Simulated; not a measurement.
A made-up structure of C₂H₆BN, closed shell:

C1  (-0.586, 1.657, -0.652)
C2  (-0.087, 0.754, 0.193)
B3  (0.084, -0.737, -0.198)
N4  (0.604, -1.666, 0.699)
H5  (-0.891, 1.372, -1.655)
H6  (-0.711, 2.704, -0.390)
H7  (0.201, 1.103, 1.186)
H8  (-0.233, -1.119, -1.291)
H9  (0.560, -0.077, 0.313)
H10  (0.893, -1.429, 1.634)
(Å)

It is relaxed with PBE-D4/def2-SVP and then PBE0-D4/def2-TZVP. Atoms count as bonded within 1.22 times the sum of their covalent radii (H–H: 0.88 Å). The end point is not checked to be a true minimum.

Does its bonding change? (Judge from chemistry; the calculation decides.)

Computed: Yes. Formed: none; broken: C2–B3, B3–H9.

Where it ends: The first stage lowers the energy by 4.33 eV in 29 steps. It ends as a complex of BNH₂ ([BH][NH]) + C₂H₄ (C=C):
```csv
atom,x (Å),y (Å),z (Å)
C1,-0.4878,1.7315,-0.3980
C2,0.8230,1.5878,-0.2839
B3,-0.2485,-1.9177,-0.0966
N4,-0.3431,-1.7608,1.1230
H5,-0.9251,2.5532,-0.9553
H6,-1.1735,1.0301,0.0652
H7,1.2525,0.7643,0.2764
H8,-0.1590,-2.0671,-1.2549
H9,1.5153,2.2857,-0.7428
H10,-0.4200,-1.6457,2.1049
```

Labels in which every atom is bracketed show which atoms are joined, not bond orders.

For scale, one of the runs: PBE0-D4/def2-TZVP relaxation, 160 basis functions, launched by `dft run in.yaml --threads 2 --pin off --events-out ev --progress --plain --max-ram 4352MiB`. The run took about 2.4 min on 2 CPU threads of an Intel Xeon Platinum 8375C (shared host).
